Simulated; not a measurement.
A set of 12 reactions (group exchange), with CCSD(T)/CBS values in kJ/mol:

| reaction | ΔE |
| --- | --- |
| `N[SiH2]O[SiH3]` + `CCC=O` → `O=C[SiH2]O[SiH3]` + `CCN` | 145.8 |
| `[SiH3]SCS` + `BO` → `OBCS[SiH3]` + H₂S | -58.5 |
| `[OH][Al]([F])[CH2][SeH]` + `CNC` → `CNC[SeH]` + `[CH3][Al]([OH])[F]` | -0.4 |
| `FB[SiH2]Cl` + `NCC1CO1` → `NC[SiH2]BF` + `ClC1CO1` | 143.2 |
| `N#CCCCCC#N` + CH₄ → `CCCC#N` + `CCC#N` | 9.9 |
| `[TeH]C1=NC1` + `CC[SiH3]` → `CC[SiH2][TeH]` + `C1=NC1` | -78.1 |
| `CC[O][AlH][I]` + `FCC(F)(F)F` → `F[CH2][AlH][I]` + `CCOC(F)(F)F` | 154.6 |
| `C[Se][SiH2]Cl` + `FC(F)F` → `C[Se]C(F)(F)F` + `[SiH3]Cl` | 121.7 |
| `[OH][AlH][NH][SiH3]` + `CC(F)(F)Cl` → `FC(F)([SiH3])Cl` + `C[NH][AlH][OH]` | 154.0 |
| `CCCCCCCCC` + `[SnH4]` → `C[CH2][SnH3]` + `CCCCCCC` | -29.1 |
| `C[CH](C)[Sn][OH]` + `NS` → `[OH][Sn][SH]` + `CC(C)N` | -186.4 |
| `O[SiH]([SiH3])Cl` + `C/C=N/CF` → `FC[SiH]([SiH3])Cl` + `C/C=N/O` | 256.1 |

Isolated molecules relaxed with PBE0-D4/def2-TZVP; ΔE leaves out vibrations. CCSD(T)/CBS adds triple-zeta CCSD(T) − MP2 to the extrapolated MP2 energy (def2 sets, frozen cores). This one scheme is used for every species. Double bonds are as drawn, so ΔE can hold a change between cis and trans. Functionals use def2-TZVPP. B3LYP here is the variant with VWN-RPA as its local correlation; programs differ in this. def2 core potentials past Kr. For I, Se, Sn, Te outer-core shells are correlated without core-valence functions, which leaves a few kJ/mol of doubt a bond. Scalar relativity is left out up to krypton. One conformer a species, not always the lowest. Close contacts that the SMILES don't draw, and that count in the energies: Se···Al 2.74 Å in `[OH][Al]([F])[CH2][SeH]`.

(1) Give the mean, mean absolute and largest difference (level minus CCSD(T)/CBS, kJ/mol) for: r2SCAN-D4, B3LYP-D4, PBE, r2SCAN, PBE0, B3LYP, HF/def2-TZVPP, SCS-MP2/def2-TZVPP, CCSD(T)/def2-TZVPP, HF/def2-QZVPP, MP2/def2-QZVPP, HF/CBS(def2), MP2/CBS(def2), CCSD/CBS(def2). (An estimate is asked.)

The largest T1 diagnostic in the set is 0.017, for `[OH][Sn][SH]` (customary mark 0.02).

CCSD(T)/CBS is a level of theory with its own doubt, and the functionals carry their triple-zeta basis error, so these figures describe this set and don't rank the functionals.

Results:

(1) The calculation gave: 
```
             level  mean  mean absolute  largest
         r2SCAN-D4  -2.1            4.7    -10.6
          B3LYP-D4  -2.2            4.8     -9.7
               PBE  -7.8            9.5    -28.5
            r2SCAN  -2.6            4.8    -10.3
              PBE0  -4.3            4.8    -13.2
             B3LYP  -4.5            6.5     12.1
     HF/def2-TZVPP   2.2            9.4     27.6
SCS-MP2/def2-TZVPP   2.8            3.3      9.1
CCSD(T)/def2-TZVPP   0.5            2.4      6.4
     HF/def2-QZVPP   2.5            9.4     29.2
    MP2/def2-QZVPP   3.9            4.7     13.9
      HF/CBS(def2)   2.5            9.5     29.4
     MP2/CBS(def2)   3.6            5.2     13.8
    CCSD/CBS(def2)   0.3            2.0      4.8
```

Wall-clock times of runs on species here (3 to 29 atoms): PBE0-D4/def2-TZVPP single point (48 runs), 0.25 to 13 s each on 2 to 8 threads, plus one NVIDIA H100 GPU for 4 of the runs; r2SCAN-D4/def2-TZVPP single point (48 runs), 0.45 to 8.5 s each on 2 to 8 threads, plus one NVIDIA H100 GPU for 4 of the runs; CCSD(T)/def2-QZVPP single point (7 runs), 3.9 to 44 s each on 2 to 4 threads, plus one NVIDIA H100 GPU for 2 of the runs; MP2/def2-QZVPP single point (41 runs), 4.8 to 60 s each on 2 to 8 threads, plus one NVIDIA H100 GPU for 4 of the runs; CCSD(T)/def2-TZVPP single point (48 runs), 0.3 s to 7.9 min each on 2 to 8 threads, plus one NVIDIA H100 GPU for 4 of the runs; PBE0-D4/def2-TZVP vibrational analysis (38 runs), 1.7 s to 5.4 min each on 2 to 8 threads, plus one NVIDIA H100 GPU for 2 of the runs. They ran on various AMD EPYC, Arm Neoverse and Intel Xeon processors (where recorded). Some hosts and some GPUs were shared, so the times are rough. The program was a development build.
